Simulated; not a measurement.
# Molecular dynamics of CaH20Cl2O10

Input file:

```yaml
accuracy: low
crystal:
  lattice:
    - [7.383993, 0.0, 0.0]
    - [0.0, 7.383993, 0.0]
    - [0.0, 0.0, 7.383993]
  atoms:
    - { symbol: O, position: [0.58400938, 0.13383434, 0.92836083] }
    - { symbol: H, position: [0.69422962, 0.18968246, 0.9793532] }
    - { symbol: H, position: [0.54590177, 0.21594381, 0.8348132] }
    - { symbol: O, position: [0.4265027, 1.05399528, 0.26390291] }
    - { symbol: H, position: [0.45953835, 1.03902723, 0.14067704] }
    - { symbol: H, position: [0.38062716, 0.94314604, 0.32509911] }
    - { symbol: O, position: [0.04154951, 0.90417821, 0.83756701] }
    - { symbol: H, position: [0.16411079, 0.91344648, 0.79926147] }
    - { symbol: H, position: [0.04030034, 0.96236439, 0.96613126] }
    - { symbol: O, position: [0.65657122, 0.78164102, -0.14982487] }
    - { symbol: H, position: [0.64892206, 0.90647706, -0.11807213] }
    - { symbol: H, position: [0.56861825, 0.77304973, -0.25113264] }
    - { symbol: O, position: [0.7398035, 0.1557947, 0.42608952] }
    - { symbol: H, position: [0.61044209, 0.11670349, 0.38340159] }
    - { symbol: H, position: [0.7758906, 0.23342119, 0.32790108] }
    - { symbol: O, position: [0.18658211, 0.34205294, 0.2029729] }
    - { symbol: H, position: [0.04943768, 0.3306075, 0.17511657] }
    - { symbol: H, position: [0.23466429, 0.22265697, 0.24679494] }
    - { symbol: O, position: [0.00904755, 0.60346753, 0.47270022] }
    - { symbol: H, position: [0.02886733, 0.49756536, 0.39866462] }
    - { symbol: H, position: [0.1432983, 0.63996187, 0.4892724] }
    - { symbol: O, position: [0.21711393, 0.50340686, -0.11744164] }
    - { symbol: H, position: [0.31997911, 0.56539981, -0.16716158] }
    - { symbol: H, position: [0.23775669, 0.46847766, 0.0171987] }
    - { symbol: O, position: [0.98916453, 0.93049636, 0.23136774] }
    - { symbol: H, position: [1.00499253, 0.80079839, 0.26286353] }
    - { symbol: H, position: [0.92830471, 0.97688331, 0.33735355] }
    - { symbol: O, position: [0.67835577, 0.43626645, 0.65154556] }
    - { symbol: H, position: [0.58793357, 0.50415065, 0.57777578] }
    - { symbol: H, position: [0.70024233, 0.32369131, 0.58083034] }
    - { symbol: Ca, position: [0.92928214, 0.60092677, 0.79987491] }
    - { symbol: Cl, position: [0.373949, 0.76430846, 0.58323031] }
    - { symbol: Cl, position: [0.81685156, 0.43005372, 0.08828001] }
basis:
  ecutwfc: 420.0
kpoints:
  mp_grid: { grid: [1, 1, 1] }
hamiltonian:
  xc: pbe
  dispersion: d3bj
scf:
  occupations: { method: fermi_dirac, width: 0.02 }
  lower_state_search: "off"
md:
  timestep: 0.5
  n_steps: 400
  ensemble: nvt_nose_hoover
  temperature: 250.0
  initial_velocities: maxwell_boltzmann
  seed: 71157
  nose_hoover: { tau: 50.0, chain_length: 1 }
```

Run as:

```bash
$ dft run input.yaml --threads 1 --pin off --max-ram 3072MiB --backend cpu --events-out ev --progress --plain --runs-dir out
```

It goes on from the last frame of an earlier run, with new velocities.

Output, in part (step lines):

```
md step     0: t =     0.00 fs  T =   250.0 K  F+E_penalty+E_count = -9980.50639855 eV  E_kin = 1.034080 eV  conserved = -9979.47231855 eV  (8 SCF iters)
md step     1: t =     0.50 fs  T =   225.7 K  F+E_penalty+E_count = -9980.40333588 eV  E_kin = 0.933422 eV  conserved = -9979.46991633 eV  (7 SCF iters)
md step     2: t =     1.00 fs  T =   209.0 K  F+E_penalty+E_count = -9980.33223224 eV  E_kin = 0.864395 eV  conserved = -9979.46785796 eV  (7 SCF iters)
md step     3: t =     1.50 fs  T =   207.4 K  F+E_penalty+E_count = -9980.32525876 eV  E_kin = 0.857970 eV  conserved = -9979.46735449 eV  (7 SCF iters)
md step     4: t =     2.00 fs  T =   222.6 K  F+E_penalty+E_count = -9980.38965790 eV  E_kin = 0.920618 eV  conserved = -9979.46918173 eV  (7 SCF iters)
md step     5: t =     2.50 fs  T =   247.8 K  F+E_penalty+E_count = -9980.49731105 eV  E_kin = 1.025068 eV  conserved = -9979.47248762 eV  (4 SCF iters)
md step     6: t =     3.00 fs  T =   271.5 K  F+E_penalty+E_count = -9980.59781704 eV  E_kin = 1.122904 eV  conserved = -9979.47527299 eV  (4 SCF iters)
md step     7: t =     3.50 fs  T =   283.4 K  F+E_penalty+E_count = -9980.64795485 eV  E_kin = 1.172289 eV  conserved = -9979.47613172 eV  (4 SCF iters)
[... lines left out ...]
```

The steps, from the saved trajectory:

```
time (fs)  T (K)  potential energy less start (eV)  conserved less start (meV/atom)
      0.0    250                             0.000                             0.00
      6.5    232                             0.078                             0.10
     13.0    278                            -0.119                            -0.07
     19.5    262                            -0.052                            -0.01
     26.0    229                             0.089                             0.08
     32.5    246                             0.015                             0.00
     39.0    265                            -0.069                            -0.02
     45.5    250                            -0.006                             0.00
     52.0    231                             0.075                             0.11
     58.5    278                            -0.125                            -0.03
     65.0    221                             0.109                             0.03
     71.5    202                             0.190                             0.11
     78.0    299                            -0.216                            -0.07
     84.5    299                            -0.215                            -0.04
     91.0    241                             0.024                             0.05
     97.5    247                            -0.011                            -0.01
    104.0    294                            -0.212                            -0.11
    110.5    265                            -0.099                             0.00
    117.0    269                            -0.127                            -0.02
    123.5    276                            -0.172                            -0.07
    130.0    237                            -0.024                             0.03
    136.5    214                             0.058                            -0.01
    143.0    225                             0.005                            -0.04
    149.5    226                             0.000                             0.04
    156.0    231                            -0.022                             0.03
    162.5    233                            -0.034                             0.00
    169.0    192                             0.144                             0.08
    175.5    222                             0.025                             0.04
    182.0    251                            -0.084                            -0.01
    188.5    244                            -0.041                             0.06
    195.0    286                            -0.205                            -0.05
```

All steps were run. The conserved energy stayed within 0.16 meV per atom of its start (net change 0.054 meV per atom), so the integration is sound. A run of 0.2 ps of so small a system gives no equilibrium averages. Limits of this set-up: coarse k mesh, low accuracy level.

Mean squared displacements from the first frame to the last, about the centre of mass: O 0.34 Å², H 0.42 Å², Ca 0.09 Å², Cl 0.33 Å².

Last frame:

```xyz
33
Lattice="7.3840 0.0000 0.0000 0.0000 7.3840 0.0000 0.0000 0.0000 7.3840" Properties=species:S:1:pos:R:3
O 3.571 1.040 6.888
H 4.257 1.633 7.077
H 2.837 1.598 6.494
O 2.909 8.244 1.991
H 3.151 8.112 1.018
H 2.420 7.404 2.255
O 0.575 5.986 6.793
H 1.420 6.468 6.568
H 0.219 6.451 7.550
O 5.304 6.105 -1.114
H 5.816 6.852 -0.800
H 4.530 6.447 -1.647
O 5.417 1.214 3.079
H 4.551 0.862 2.749
H 5.611 1.847 2.276
O 1.321 2.922 1.702
H 0.357 2.789 1.446
H 1.841 2.089 1.818
O 0.538 4.472 3.761
H 0.824 3.877 2.954
H 1.326 5.062 3.822
O 1.455 2.992 -1.149
H 2.038 3.615 -1.611
H 1.555 3.149 -0.103
O 7.371 6.786 1.878
H 7.551 5.968 2.363
H 6.819 7.331 2.514
O 4.867 3.367 4.507
H 4.304 4.079 4.101
H 4.878 2.524 3.932
Ca 6.766 4.239 5.713
Cl 3.091 6.236 4.271
Cl 5.892 2.756 0.582
```

The run took 9.6 min on 1 thread of Intel(R) Xeon(R) Platinum 8488C (Sapphire Rapids), on a shared host, peak memory 0.55 GiB.
